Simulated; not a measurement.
Results of a calculation; reference values are marked as such.
Species: Po LIV. Configuration: [Ar] 3d10 4s2 4p1.

Level of theory: scalar-relativistic Kohn-Sham, PBEsol, spin-polarised, spherical densities, finite nucleus; open shells are filled with parallel spins first (spin-orbit coupling, left out, can overturn this in heavy ions); Fermi nuclear charge, rms radius 5.5628 fm (a radial shooting solver on a logarithmic mesh with Libxc functionals).

Energy parts (hartree):
part                       energy
total                 -20012.8146
kinetic                23034.0352
electron-nucleus      -46285.3657
Hartree                 3520.2123
exchange-correlation    -281.6964

Orbitals (lengths in bohr, moments of r in powers of bohr; <r^-3> diverges for s and p1/2; r(90%) holds 90 % of the orbital's charge):
orbital  occ.  eigenvalue (hartree)      <r^2>  r(90%)      <r>  <r^-3>
1s up       1             -3533.912  0.0003357  0.0285  0.01554       -
1s down     1             -3533.862  0.0003357  0.0285  0.01554       -
2s up       1             -726.0301   0.005058   0.102  0.06529       -
2s down     1             -726.0020   0.005058   0.102  0.06529       -
2p up       3             -635.7080   0.004337  0.0972  0.05954   32690
2p down     3             -635.6666   0.004337  0.0972  0.05954   32690
3s up       1             -252.6445    0.03144   0.243   0.1659       -
3s down     1             -252.5976    0.03142   0.243   0.1659       -
3p up       3             -226.6956    0.03236   0.249   0.1672    8005
3p down     3             -226.6422    0.03234   0.249   0.1672    8007
3d up       5             -202.0587    0.02639   0.232   0.1507   963.6
3d down     5             -202.0104    0.02638   0.232   0.1507   963.9
4s up       1             -123.8728     0.1208   0.463   0.3277       -
4s down     1             -123.5937     0.1207   0.463   0.3276       -
4p up       1             -114.0314     0.1293   0.481   0.3380    2801
4p down     0             -113.7512     0.1293   0.481   0.3380    2804

The highest occupied level is 4p up at -3103.0 eV. The electron density at the nucleus is 3.491e+06 e/bohr^3 (large components only). Spin moment in Bohr magnetons: 1.

Run time: the run behind this needed 0.18 s of wall time on one thread (processor not recorded).
